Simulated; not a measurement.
Input (BLYP/def2-TZVPD):

Input:
```yaml
crystal:
  periodic: [false, false, false]
  atoms:
    - {symbol: N, position_ang: [-0.00000000, -0.00000000, -1.03778016]}
    - {symbol: S, position_ang: [0.00000000, 0.00000000, 0.45402882]}
basis:
  gaussian:
    orbitals: def2-TZVPD
hamiltonian:
  xc: {name: BLYP}
magnetization: {spin_polarized: true, initial_magnetization: 1}
output: {forces: true}
```

Output:

```
WARN dft: RAYON_NUM_THREADS=1 ignored (pool sized by the plan → 1); use --threads N
Functional definition: BLYP
integrals: 0.01 GiB planned
472 factors; their error is unknown
mean field: 0.19 GiB planned
mean field evaluation 1: about -12312.0448 eV, gradient 5.4e1 eV
mean field evaluation 2: about -12192.9308 eV, gradient 1.2e2 eV
mean field evaluation 4: about -12324.0223 eV, gradient 5.7e0 eV
mean field evaluation 8: about -12324.1869 eV, gradient 4.1e-2 eV
mean field evaluation 16: about -12324.1831 eV, gradient 2.1e-5 eV
mean field -12324.18305532 eV, -452.9053736516 hartree, gradient 2.1e-5 eV, S^2 0.753675; 1 other end points of the search recorded, 0 dependent functions left out
the calculation of the forces begins
reference -12324.18332634 eV, -452.9053836114 hartree; 12, 11 occupied and 71, 72 virtual orbitals, 472 factors
Total energy: -12324.18332634 eV, -452.9053836114 hartree
Atom 0 at    -0.000000    -0.000000    -1.037780 Å, force    -0.000000     0.000000    -0.973729 eV/Å
Atom 1 at     0.000000     0.000000     0.454029 Å, force     0.000000    -0.000000     0.973729 eV/Å
Dipole moment:    -0.000000     0.000000     0.372604 e Å
```
